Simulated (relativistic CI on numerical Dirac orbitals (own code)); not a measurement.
**Energy levels of Hs104+**

Calculated at this level of theory: Dirac-Coulomb-Breit CI, orbitals from a KLI potential per configuration, model QED (radiative potential, 1s self-energy scaled to tabulated hydrogen-like ionisation energies), unscaled Slater integrals (own radial code, finite nucleus).

Configurations in the expansion (outside the closed core 1s2): 2s2, 2s.2p, 2p2, 2p.3s, 2p.3p, 2s.3s, 2s.3p, 2s.3d, 2s.4s, 2s.4p, 2s.4d, 2s.4f, 3s2, 3s.3p, 3p2. Levels of other configurations are missing.

```
No.  Configuration  Term  J  E (10³ cm⁻¹)    %  Next component (%)  Landé g  jj configuration (%)
  1            2s2    1S  0             0   98            1 2p2 3P                    closed (98)
  2          2s.2p   3P°  0          2549  100                                     2s 2p1/2 (100)
  3          2s.2p   3P°  1          2872   68              32 1P°    1.210        2s 2p1/2 (100)
  4            2p2    3P  0          7134   66               32 1S                   2p1/2^2 (98)
  5          2s.2p   3P°  2         78580  100                        1.407        2s 2p3/2 (100)
  6          2s.2p   1P°  1         79864   68              32 3P°    1.092        2s 2p3/2 (100)
  7            2p2    3P  1         82400  100                        1.430     2p1/2 2p3/2 (100)
  8            2p2    1D  2         82483   66               34 3P    1.074     2p1/2 2p3/2 (100)
  9            2p2    3P  2        158832   66               34 1D    1.250         2p3/2^2 (100)
 10            2p2    1S  0        159784   67               33 3P                  2p3/2^2 (100)
 11          2s.3s    3S  1        229759  100                        1.910           2s 3s (100)
 12          2s.3s    1S  0        230369   99          1 2p.3p 3P                     2s 3s (99)
 13          2s.3p   3P°  1        230845   66              33 1P°    1.242         2s 3p1/2 (99)
 14          2s.3p   3P°  0        230918  100                                     2s 3p1/2 (100)
 15          2p.3s   3P°  0        232796  100                                     2p1/2 3s (100)
 16          2p.3s   3P°  1        232819   66              33 1P°    1.243         2p1/2 3s (99)
 17          2p.3p    3D  1        233301   74               22 1P    0.575     2p1/2 3p1/2 (100)
 18          2p.3p    3P  0        234319   66               33 1S               2p1/2 3p1/2 (99)
 19          2s.3p   3P°  2        253493  100                        1.441        2s 3p3/2 (100)
 20          2s.3p   1P°  1        253605   67              33 3P°    1.152        2s 3p3/2 (100)
 21          2s.3d    3D  1        253877  100                        0.487        2s 3d3/2 (100)
 22          2s.3d    3D  2        253888   62               38 1D    1.044        2s 3d3/2 (100)
 23          2p.3p    3D  2        256309   50               33 1D    1.106     2p1/2 3p3/2 (100)
 24          2p.3p    3P  1        256336   50               30 3S    1.485     2p1/2 3p3/2 (100)
 25          2s.3d    3D  3        258742  100                        1.284        2s 3d5/2 (100)
 26          2s.3d    1D  2        258946   62               38 3D    1.045        2s 3d5/2 (100)
 27          2s.4s    3S  1        306271  100                        1.922           2s 4s (100)
 28          2s.4s    1S  0        306488  100                                        2s 4s (100)
 29          2s.4p   3P°  1        306685   67              33 1P°    1.254        2s 4p1/2 (100)
 30          2s.4p   3P°  0        306709  100                                     2s 4p1/2 (100)
```

Energies count from the lowest computed level; ° marks odd parity. Filled j subshells are mostly left out of the jj labels.

The mean weight of the leading LS term, summed over parents, in these 30 levels is 81 %, and that of the leading jj configuration (from the same eigenvectors) 100 %, so jj coupling describes them better and the LS labels are nominal.

At this charge energies of transitions that change n are usually good to better than 1 %, and those within a shell (Δn = 0) to a few per cent.

LS names give the leading component of a level, which can be under half, so a name can repeat, a term be missing and a line seem to break the LS rules.

Run time: the run behind this needed 0.67 s of wall time on one thread (processor not recorded).
